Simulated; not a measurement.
The cluster Mo₂C₂⁻. Charge -1, multiplicity 2. Geometry PBE0-D4/def2-TZVP, that of the neutral singlet.

```tsv
atom	x (Å)	y (Å)	z (Å)
Mo1	1.055	0.973	-0.760
Mo2	-0.796	0.801	0.336
C3	-0.683	-1.073	0.559
C4	0.424	-0.701	-0.134
```

In the def2 sets Mo takes a core potential; there is no spin–orbit coupling. At PBE-D4/def2-TZVPD, r2SCAN-D4/def2-TZVPD, PBE0-D4/def2-TZVPD the charge -1 doublet is spin-contaminated (final ⟨S²⟩ up to 2.66, 0.75 for a pure state). At PBE-D4/def2-TZVPD, r2SCAN-D4/def2-TZVPD, PBE0-D4/def2-TZVPD the highest occupied level of the charge -1 doublet lies above zero (up to 1.01 eV). Its loss leaves the charge 0 singlet, which lies 1.47 eV higher (vertical, at r2SCAN-D4/def2-TZVPD), but this difference is unsure: the singlet is doubtful (at the level of its geometry, restricted singlet, unstable towards broken spin symmetry). The structure comes from a short search, and lower isomers may exist.

Q: Estimate the α-spin orbital energies around the gap (eV) with PBE-D4/def2-TZVPD, r2SCAN-D4/def2-TZVPD, PBE0-D4/def2-TZVPD.

A: 
| orbital | PBE-D4/def2-TZVPD | r2SCAN-D4/def2-TZVPD | PBE0-D4/def2-TZVPD |
| --- | --- | --- | --- |
| HOMO−5 | -1.99 | -2.22 | -3.11 |
| HOMO−4 | -1.58 | -1.90 | -2.75 |
| HOMO−3 | -1.00 | -1.27 | -2.07 |
| HOMO−2 | -0.49 | -1.01 | -1.71 |
| HOMO−1 | 0.45 | -0.57 | -1.49 |
| HOMO | 0.81 | 1.01 | 0.49 |
| LUMO | 1.25 | 1.54 | 1.93 |
| LUMO+1 | 1.29 | 1.74 | 2.31 |
| LUMO+2 | 1.63 | 2.31 | 2.96 |
| LUMO+3 | 1.83 | 2.56 | 3.15 |
| LUMO+4 | 2.35 | 2.58 | 3.18 |
| LUMO+5 | 2.66 | 2.93 | 3.44 |
| β HOMO | 0.79 | 0.29 | -0.53 |
| β LUMO | 1.13 | 1.55 | 2.00 |

Wall times with 4 atoms in the input: PBE0-D4/def2-TZVPD single point, 6.5 s; r2SCAN-D4/def2-TZVPD single point, 10 s; PBE-D4/def2-TZVPD single point, 12 s. They ran on 4 threads of Arm Neoverse V1. Launch command: `dft run in.yaml --threads 4 --pin off --events-out ev --progress --plain --max-ram 3916MiB`. This isn't a like-for-like benchmark. The hosts were shared with other jobs. The program was a development build.
